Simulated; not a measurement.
The numbers below are computed, except where a source is named.
The berkelium ion Bk2+, 95 electrons, occupied as [Hg] 5f9 6p4 7p2 (not the ground configuration).

Level of theory: non-relativistic Kohn-Sham, revPBE, spin-polarised, spherical densities, point nucleus; open shells are filled with parallel spins first (spin-orbit coupling, left out, can overturn this in heavy ions); relativity is left out, which matters for an element this heavy (a radial shooting solver on a logarithmic mesh with Libxc functionals).

Energy parts (hartree):
| part | energy |
|---|---|
| total | -29102.5601 |
| kinetic | 29097.0804 |
| electron-nucleus | -68973.4808 |
| Hartree | 11248.6867 |
| exchange-correlation | -474.8463 |

Orbitals (lengths in bohr, moments of r in powers of bohr; <r^-3> diverges for s and p1/2):
orbital  occ.  eigenvalue (hartree)   <1/r>  <r^-3>       <r^4>
1s up       1             -4121.713   96.44       -   2.647e-07
1s down     1             -4121.710   96.44       -   2.647e-07
2s up       1             -723.2210   22.92       -  0.00004106
2s down     1             -723.2172   22.92       -  0.00004106
2p up       3             -701.0111   22.97   33200  0.00002537
2p down     3             -701.0070   22.97   33200  0.00002537
3s up       1             -185.9654   9.069       -    0.001299
3s down     1             -185.9312   9.069       -    0.001299
3p up       3             -174.9764   9.037    7602    0.001120
3p down     3             -174.9444   9.037    7603    0.001120
3d up       5             -154.4548   8.995    1392   0.0007067
3d down     5             -154.4307   8.995    1392   0.0007065
4s up       1             -48.73118   4.152       -     0.02414
4s down     1             -48.71633   4.152       -     0.02411
4p up       3             -43.56198   4.079    2015     0.02454
4p down     3             -43.54592   4.079    2015     0.02451
4d up       5             -33.90105   3.936   341.3     0.02477
4d down     5             -33.88207   3.936   341.3     0.02473
4f up       7             -20.43768   3.719   90.57     0.02341
4f down     7             -20.40934   3.719   90.56     0.02334
5s up       1             -11.28750   1.956       -      0.4053
5s down     1             -11.17493   1.961       -      0.4020
5p up       3              -9.22073   1.867   499.7      0.4832
5p down     3              -9.10349   1.872   502.9      0.4784
5d up       5              -5.57351   1.668   71.40      0.7586
5d down     5              -5.44563   1.674   72.06      0.7485
5f up       7              -1.34982   1.208   10.49       3.660
5f down     2              -1.20375   1.210   10.59       3.855
6s up       1              -2.26436  0.8389       -       9.704
6s down     1              -2.11763  0.8294       -       10.25
6p up       3              -1.67049  0.7535   82.36       15.03
6p down     1              -1.53707  0.7389   78.33       16.40
6d up       0              -0.79968  0.5557   7.432       55.72
6d down     0              -0.70741  0.5324   6.531       62.58
7s up       0              -0.64301  0.3501       -       263.6
7s down     0              -0.57735  0.3578       -       247.6
7p up       2              -0.50454  0.3084   13.09       432.4

The highest occupied level is 7p up at -13.729 eV. The configuration is held as typed, so some empty levels lie below it. The spin density at the nucleus is -1.463 e/bohr^3 (1s -0.291, 2s -0.307, 3s -0.783, 4s 0.089, 5s -3.003, 6s 2.832). Summed over all electrons, <r^2> = 82.41 bohr^2, which gives a Langevin (diamagnetic) susceptibility term of -65.3 x 10^-6 cm^3/mol.

Timing: the calculation behind this took 0.4 s (wall time) on one thread (processor not recorded).
